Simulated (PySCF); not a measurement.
## Finite-field polarisability of Bi²⁺ (bismuth, charge +2)

[Xe] 4f14 5d10 6s2 6p1, 2P determinant. Computed with PySCF 2.14 in aug-cc-pVQZ-PP with ECP60MDF (7s7p5d3f2g, 92 functions), with a scalar-relativistic core potential. Frozen: 5s2 5p6 5d10. Energy changes in a uniform field (μhartree):

```csv
axis,F (au),HF,MP2,CCSD,CCSD(T)
x,0.0035,-99.354,-98.762,-98.547,-98.571
x,0.007,-397.476,-395.110,-394.251,-394.349
y,0.0033,-100.742,-100.390,-100.560,-100.592
y,0.0066,-403.162,-401.751,-402.432,-402.560
```

By symmetry the remaining axis equals x.

Derive α along x at CCSD(T) from the two fields.

With ΔE = −αF²/2 − γF⁴/24, α = −(16 ΔE(F) − ΔE(2F))/(6F²) = 16.09 bohr³.

And the mean polarisability at each level?

The components xx, yy, zz at CCSD(T) are 16.09, 18.47, 16.09, the third axis being equal by symmetry to one of the two computed. Means: HF 16.98, MP2 16.89, CCSD 16.88, CCSD(T) 16.89 bohr³.

Spin-orbit coupling, absent here, splits the open shell strongly.
